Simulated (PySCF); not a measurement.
C2H3BF3N, neutral, multiplicity 1.

```xyz
10

B      0.0000     0.0000    -1.1966
F      1.3152    -0.1508    -1.4557
F     -0.5270     1.2144    -1.4557
F     -0.7882    -1.0636    -1.4557
C      0.0000     0.0000     3.2326
C      0.0000     0.0000     1.7792
N      0.0000     0.0000     0.6288
H     -0.5794     0.8580     3.6049
H      1.0328     0.0728     3.6049
H     -0.4534    -0.9308     3.6049
```

Geometry optimised at B3LYP-D3(BJ)/def2-SVP. The structure was generated by enumeration; whether it is a known compound was not checked.

Level of theory: PBE/pcSseg-1 (PySCF). Non-relativistic, no solvent.

Problem. Give the absolute GIAO shielding of each atom: isotropic value and principal components (ppm). (The exact figures need the calculation; the answer reports its results.)

Solution. 
```csv
atom,σ(iso),σ11,σ22,σ33,span
B1,94.0,79.6,101.1,101.1,21.5
F2,300.4,224.3,317.0,359.9,135.7
F3,300.4,224.3,317.0,359.9,135.7
F4,300.4,224.3,317.0,359.9,135.7
C5,179.1,170.2,170.2,196.9,26.7
C6,72.6,-28.8,-28.8,275.4,304.2
N7,16.6,-136.7,-136.7,323.2,459.9
H8,29.1,24.4,27.1,35.8,11.3
H9,29.1,24.4,27.1,35.8,11.3
H10,29.1,24.4,27.1,35.8,11.3
```
